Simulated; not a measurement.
Reactions of CH3BrMgS (`C[S][Mg][Br]`).

Isolated molecules relaxed with PBE0-D4/def2-TZVP; ΔE leaves out vibrations. CBS: MP2 limit from def2 TZ/QZ plus the TZ coupled-cluster correction, frozen cores. This one scheme is used for every species, atoms too. For atomizations the MP2-based limit and the directly extrapolated one differ by several kJ/mol either way, and by 10 to 25 for some Ge, Se and Sn compounds, so smaller differences from it don't rank the levels. Functionals use def2-TZVPP. No spin–orbit coupling; open shells (•) take unrestricted orbitals. Spin–orbit coupling would lower the free atoms: a little for C, S; clearly for Br. Bonds to Br, Mg are less sure, by a few kJ/mol each and by 10 to 20 or more in all where they break to atoms, as the def2 sets lack core-valence functions. Scalar relativity is left out up to krypton. Each species was taken in one conformer, which may not be the lowest.

```csv
reaction,CCSD(T)/CBS(def2) (kJ/mol)
`C[S][Mg][Br]` + CH₃SH → `C[S][Mg][S]C` + HBr,?
`C[S][Mg][Br]` + `[SiH3]O[SiH2]CCl` → `C[S][Mg][O][SiH3]` + `ClC[SiH2]Br`,70
`C[S][Mg][Br]` → Br• + C• + 3 H• + Mg (atom) + S•,2210
`C[S][Mg][Br]` + `O[SiH](Cl)Cl` → `[OH][Mg][Br]` + `CS[SiH](Cl)Cl`,37
`C[S][Mg][Br]` + H₂ → `C[S][MgH]` + HBr,?
`C[S][Mg][Br]` → Br• + `C[S][Mg]`•,445
`C[S][Mg][Br]` + H–F → `[F][Mg][Br]` + CH₃SH,-60
`C[S][Mg][Br]` + HBr → `[Br][Mg][Br]` + CH₃SH,-92
`C[S][Mg][Br]` + H₂O → `[OH][Mg][Br]` + CH₃SH,-4
`C[S][Mg][Br]` + H₂ → `[MgH][Br]` + CH₃SH,?
```

(1) Fill in the missing values. (Best estimate.)

Largest T1 diagnostic: 0.012, for `C[S][Mg]`•.

Answers

(1) Computed: `C[S][Mg][Br]` + CH₃SH → `C[S][Mg][S]C` + HBr: +94.4 kJ/mol; `C[S][Mg][Br]` + H₂ → `C[S][MgH]` + HBr: +194.1 kJ/mol; `C[S][Mg][Br]` + H₂ → `[MgH][Br]` + CH₃SH: +95.3 kJ/mol.

Wall-clock times of runs on species here (2 to 12 atoms): PBE0-D4/def2-TZVPP single point (18 runs), 0.05 to 9.5 s each on 2 to 4 threads; PBE0-D4/def2-TZVP vibrational analysis (16 runs), 0.15 s to 8.4 min each on 2 to 4 threads, plus one NVIDIA H100 GPU for one of the runs. They ran on various AMD EPYC, Arm Neoverse and Intel Xeon processors (where recorded). Some hosts and some GPUs were shared with other jobs. The program was a development build.
